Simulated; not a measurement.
This geometry of C2H7ClFGa (12 atoms, charge 0, multiplicity 1) is a first-order saddle point.

These are results of an electronic-structure code, RKS PBE/def2-SVP, not measurements.

```xyz
12
Properties=species:S:1:pos:R:3
Ga -0.086 -0.282 0.049
C -0.067 -0.071 2.187
H -1.067 0.348 2.415
H 0.183 -0.751 3.036
H 0.707 0.720 2.239
Cl 1.865 0.289 -0.740
C -1.760 -0.003 -0.929
H -2.614 -0.417 -0.359
H -1.925 1.079 -1.099
H -1.698 -0.507 -1.913
F 0.094 -2.192 0.736
H 0.054 -1.388 1.566
```

(1) Which two structures does it join? (They come from a converged band through this point; their orientation in space is the band's.)

(2) How far does it lie above each of them?

Results:

(1) Bonds broken: Ga1–C2, F11–H12. Bonds formed: C2–H12. C2H7ClFGa becomes CH3ClFGa + CH4.

First end point:

```xyz
12
Properties=species:S:1:pos:R:3
Ga -0.349 -0.172 0.503
C -0.117 0.399 2.368
H -1.043 0.230 2.952
H 0.718 -0.152 2.840
H 0.116 1.483 2.399
Cl 1.689 -0.733 -0.435
C -1.724 0.068 -0.883
H -2.513 -0.703 -0.764
H -2.199 1.066 -0.805
H -1.272 -0.038 -1.887
F -0.245 -2.395 0.670
H 0.625 -2.229 0.232
```

Last end point:

```xyz
12
Properties=species:S:1:pos:R:3
Ga 0.015 -0.814 -0.510
C -0.122 -0.082 2.465
H -1.135 0.358 2.409
H 0.235 -0.060 3.512
H 0.586 0.512 1.851
Cl 1.953 0.058 -0.929
C -1.717 0.006 -0.889
H -2.512 -0.527 -0.334
H -1.701 1.075 -0.605
H -1.917 -0.072 -1.977
F 0.142 -2.489 0.066
H -0.142 -1.139 2.130
```

(2) 58.4 kJ/mol above the first and 123.5 kJ/mol above the second. This is the barrier of this one path; another mechanism may lie lower. The orbitals stay closed-shell, which can raise the energy where a bond breaks towards radicals; this wasn't checked here.

Time of the run: 5.8 min on 4 threads of AMD EPYC 7R43 64-Core Processor (Zen 3) (shared host), peak memory 0.21 GiB.
